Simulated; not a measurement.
A set of 12 reactions (ligand exchange), with CCSD(T)/CBS values in kJ/mol:

```
                                                                               reaction      ΔE
                            `O[SiH](F)[Si](O)(O)O` + HCl → `O[Si](O)(O)Cl` + `O[SiH2]F`  -128.4
             `N[Si@H](O)N[Si@@H](N)F` + `N[SiH2]N` → `N[SiH2]N[SiH](N)O` + `N[SiH](N)F`    -4.7
      `N[Si@H](O)N[Si@@H](N)F` + `N[SiH](F)S` → `N[Si@H](F)S[Si@@H](N)O` + `N[SiH](N)F`     4.3
                      `CO[Si](O)(O)O[SiH3]` + `N=CS` → `[SiH3]/N=C\S` + `CO[Si](O)(O)O`    74.2
`B[Te][SiH2]N` + `[OH][Ga]([Cl])[O][SiH3]` → `B[O][Ga]([Cl])[O][SiH3]` + `N[SiH2][TeH]`   -56.9
              `O/C=C(\Cl)[SiH2]O` + `S[SiH](Cl)Cl` → `O[SiH2]S[SiH](Cl)Cl` + `O/C=C\Cl`   -58.7
                        `[SiH3]/C=C/[SiH3]` + `NC(=O)S` → `O=C(S)N[SiH3]` + `C=C[SiH3]`   -55.8
                              `BN(C)[SiH2][SiH3]` + `N#CO` → `BOC#N` + `CN[SiH2][SiH3]`    27.6
                                                `CSC(=N)BO` + `NCS` → `OBNCS` + `CSC=N`  -107.8
                 `O[SiH2]S[SiH](O)O` + `[OH][GeH3]` → `O[SiH2][O][GeH3]` + `O[SiH](O)S`   -46.4
                                               `C=C[SiH2]Br` + H₂S → `C=C[SiH2]S` + HBr    37.8
                                `B[Si](C)(F)S` + `OC[AsH2]` → `B[AsH]CO` + `C[SiH](F)S`   -45.5
```

Program: an electronic-structure code. Geometries: PBE0-D4/def2-TZVP. ΔE: electronic, gas phase. CCSD(T)/CBS is the MP2 limit (def2-TZVPP, def2-QZVPP) plus CCSD(T) − MP2 in def2-TZVPP, frozen cores. This one scheme is used for every species. Double bonds are as drawn, so ΔE can hold a change between cis and trans. Functionals use def2-TZVPP. B3LYP here is the variant with VWN-RPA as its local correlation; programs differ in this. Elements past krypton have def2 core potentials. For As, Br, Ga, Ge, Te outer-core shells are correlated without core-valence functions, which leaves a few kJ/mol of doubt a bond. Scalar relativity is left out up to krypton. Each species was taken in one conformer, which may not be the lowest. Close contacts that the SMILES don't draw, and that count in the energies: S···B 2.10 Å in `B[Si](C)(F)S`.

Give the mean, mean absolute and largest difference (level minus CCSD(T)/CBS, kJ/mol) for: PBE-D4, r2SCAN-D4, PBE0-D4, ωB97M-V, PBE, r2SCAN, PBE0, B3LYP, SCS-MP2/def2-TZVPP, CCSD/def2-TZVPP, CCSD(T)/def2-TZVPP, HF/def2-QZVPP, MP2/def2-QZVPP, MP2/CBS(def2). (Estimate.)

Computed: 
```json
{"level": "PBE-D4", "mean": "5.3", "mean absolute": "11.2", "largest": "35.9"}
{"level": "r2SCAN-D4", "mean": "1.0", "mean absolute": "4.5", "largest": "19.5"}
{"level": "PBE0-D4", "mean": "2.8", "mean absolute": "7.1", "largest": "22.5"}
{"level": "ωB97M-V", "mean": "-0.2", "mean absolute": "3.2", "largest": "-10.7"}
{"level": "PBE", "mean": "4.7", "mean absolute": "9.7", "largest": "34.2"}
{"level": "r2SCAN", "mean": "0.7", "mean absolute": "4.4", "largest": "19.2"}
{"level": "PBE0", "mean": "2.2", "mean absolute": "5.6", "largest": "21.1"}
{"level": "B3LYP", "mean": "-1.3", "mean absolute": "4.8", "largest": "-10.6"}
{"level": "SCS-MP2/def2-TZVPP", "mean": "-2.1", "mean absolute": "3.6", "largest": "-8.0"}
{"level": "CCSD/def2-TZVPP", "mean": "-1.3", "mean absolute": "4.1", "largest": "-8.5"}
{"level": "CCSD(T)/def2-TZVPP", "mean": "0.1", "mean absolute": "2.0", "largest": "4.3"}
{"level": "HF/def2-QZVPP", "mean": "-10.4", "mean absolute": "18.5", "largest": "-48.7"}
{"level": "MP2/def2-QZVPP", "mean": "-1.2", "mean absolute": "2.6", "largest": "-9.9"}
{"level": "MP2/CBS(def2)", "mean": "-1.2", "mean absolute": "3.4", "largest": "-10.0"}
```

The largest T1 diagnostic in the set is 0.016, for `BOC#N` (customary mark 0.02).

CCSD(T)/CBS is a level of theory with its own doubt, and the functionals carry their triple-zeta basis error, so these figures describe this set and don't rank the functionals.

Wall times of runs on species here (2 to 15 atoms): PBE-D4/def2-TZVPP single point (46 runs), 0.2 to 8 s each on 2 to 4 threads, plus one NVIDIA H100 GPU for 8 of the runs; r2SCAN-D4/def2-TZVPP single point (46 runs), 0.45 to 8.5 s each on 2 to 4 threads, plus one NVIDIA H100 GPU for 8 of the runs; wB97M-V/def2-TZVPP single point (46 runs), 0.7 to 18 s each on 2 to 4 threads, plus one NVIDIA H100 GPU for 8 of the runs; CCSD(T)/def2-QZVPP single point (8 runs), 0.95 s to 1.9 min each on 2 to 4 threads, plus one NVIDIA H100 GPU for 4 of the runs; PBE0-D4/def2-TZVP relaxation (46 runs), 0.6 s to 2.6 min each on 2 to 4 threads, plus one NVIDIA H100 GPU for 10 of the runs; PBE0-D4/def2-TZVP vibrational analysis (33 runs), 1.5 s to 4.5 min each on 2 to 4 threads, plus one NVIDIA H100 GPU for 2 of the runs. They ran on various AMD EPYC, Arm Neoverse and Intel Xeon processors (where recorded). Some hosts and some GPUs were shared, and the program was a development build.
